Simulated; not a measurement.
Input:

Input:
```yaml
crystal:
  periodic: [false, false, false]
  atoms:
    - {symbol: Be, position_ang: [-0.00000000, -0.00000000, -0.88442103]}
    - {symbol: O, position_ang: [0.00000000, 0.00000000, 0.44221052]}
basis:
  gaussian:
    orbitals: def2-TZVP
magnetization: {spin_polarized: false}
correlation: {method: mp2, electrons: outside_noble_gas}
relax: {f_tol: 0.003, max_steps: 100}
```

Task: What final total energy does it print?

Result: -89.73664 Eh (MP2/def2-TZVP). The basis has 50 functions.
